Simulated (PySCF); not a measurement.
How PBE and CAM-B3LYP compare on the dipole moment of molecules with a metal or metalloid centre.

Values in D, from PySCF. Where two bases are given, the first is that of PBE. CAM-B3LYP is a level with its own limits.

```json
[
 {"system": "C[Si](O)(O)[SiH2][Si](C)(O)O singlet", "basis": "def2-SVP", "PBE": "1.54", "CAM-B3LYP": "1.63", "PBE − CAM-B3LYP": "-0.10"},
 {"system": "Si(Cl)(H)(SiH3)2 singlet", "basis": "def2-TZVP", "PBE": "1.28", "CAM-B3LYP": "1.47", "PBE − CAM-B3LYP": "-0.19"},
 {"system": "In(All)(OMe)2 singlet", "basis": "def2-SVP", "PBE": "3.11", "CAM-B3LYP": "3.56", "PBE − CAM-B3LYP": "-0.45"},
 {"system": "Be(Cl)(SiH3) singlet", "basis": "def2-TZVP", "PBE": "0.11", "CAM-B3LYP": "0.17", "PBE − CAM-B3LYP": "-0.06"},
 {"system": "Ga2(mu-H)2(Me)4 singlet", "basis": "def2-SVP", "PBE": "0.00", "CAM-B3LYP": "0.01", "PBE − CAM-B3LYP": "0.00"},
 {"system": "diisopropyl selenide singlet", "basis": "def2-SVP", "PBE": "1.53", "CAM-B3LYP": "1.57", "PBE − CAM-B3LYP": "-0.04"},
 {"system": "In(H)(iPr)2 singlet", "basis": "def2-SVP", "PBE": "1.00", "CAM-B3LYP": "0.95", "PBE − CAM-B3LYP": "0.05"},
 {"system": "Te(F)(SeH) singlet", "basis": "def2-TZVP", "PBE": "2.26", "CAM-B3LYP": "2.52", "PBE − CAM-B3LYP": "-0.26"},
 {"system": "Al(H)(Cl)2(OH2) singlet", "basis": "def2-TZVP", "PBE": "4.24", "CAM-B3LYP": "4.37", "PBE − CAM-B3LYP": "-0.12"},
 {"system": "Ga(H)2(F)(OH2) singlet", "basis": "def2-TZVP", "PBE": "3.99", "CAM-B3LYP": "4.13", "PBE − CAM-B3LYP": "-0.13"},
 {"system": "F[SiH](F)[GeH3] singlet", "basis": "def2-TZVP", "PBE": "1.59", "CAM-B3LYP": "1.78", "PBE − CAM-B3LYP": "-0.19"},
 {"system": "B(OMe)(SeH)2 singlet", "basis": "def2-TZVP", "PBE": "2.26", "CAM-B3LYP": "2.46", "PBE − CAM-B3LYP": "-0.20"},
 {"system": "Si(Cl)(I)(Me)2 singlet", "basis": "def2-TZVP", "PBE": "2.33", "CAM-B3LYP": "2.42", "PBE − CAM-B3LYP": "-0.09"},
 {"system": "B(Cl)2(OH)(NH3) singlet", "basis": "def2-TZVP", "PBE": "4.86", "CAM-B3LYP": "4.96", "PBE − CAM-B3LYP": "-0.10"},
 {"system": "C[SiH](C)[Al]([OH])[OH] singlet", "basis": "def2-TZVP", "PBE": "1.37", "CAM-B3LYP": "1.54", "PBE − CAM-B3LYP": "-0.17"},
 {"system": "F[SiH2][SiH](Cl)Cl singlet", "basis": "def2-TZVP", "PBE": "0.99", "CAM-B3LYP": "1.13", "PBE − CAM-B3LYP": "-0.14"},
 {"system": "Sn(H)(Br)2(NH2) singlet", "basis": "def2-TZVP", "PBE": "3.08", "CAM-B3LYP": "3.29", "PBE − CAM-B3LYP": "-0.21"},
 {"system": "O[Si](O)(O)[CH2][GeH3] singlet", "basis": "def2-TZVP", "PBE": "1.15", "CAM-B3LYP": "1.18", "PBE − CAM-B3LYP": "-0.04"},
 {"system": "Si(H)2(F)2 singlet", "basis": "def2-TZVP", "PBE": "1.48", "CAM-B3LYP": "1.66", "PBE − CAM-B3LYP": "-0.19"},
 {"system": "B(OH)(OMe)(OiPr) singlet", "basis": "def2-SVP", "PBE": "2.71", "CAM-B3LYP": "2.91", "PBE − CAM-B3LYP": "-0.21"},
 {"system": "Zn(OH)(SMe) singlet", "basis": "def2-TZVP", "PBE": "1.79", "CAM-B3LYP": "1.86", "PBE − CAM-B3LYP": "-0.07"},
 {"system": "Al(Cl)(Me)(SiH3) singlet", "basis": "def2-TZVP", "PBE": "1.72", "CAM-B3LYP": "1.79", "PBE − CAM-B3LYP": "-0.08"},
 {"system": "Cl[SiH2]CC[Si](Cl)(Cl)Cl singlet", "basis": "def2-TZVP", "PBE": "1.64", "CAM-B3LYP": "1.64", "PBE − CAM-B3LYP": "-0.01"},
 {"system": "Co(CO)4(H) singlet", "basis": "def2-TZVP", "PBE": "0.11", "CAM-B3LYP": "0.41", "PBE − CAM-B3LYP": "-0.31"}
]
```

The mean difference from CAM-B3LYP is -0.14 D (median -0.13) and the mean absolute one 0.14 D (median 0.13); PBE lies above in 1 and below in 23 of 24 cases. It is closest for Ga2(mu-H)2(Me)4 singlet (0.00), Cl[SiH2]CC[Si](Cl)(Cl)Cl singlet (-0.01), diisopropyl selenide singlet (-0.04) and furthest off for In(All)(OMe)2 singlet (-0.45), Co(CO)4(H) singlet (-0.31), Te(F)(SeH) singlet (-0.26).
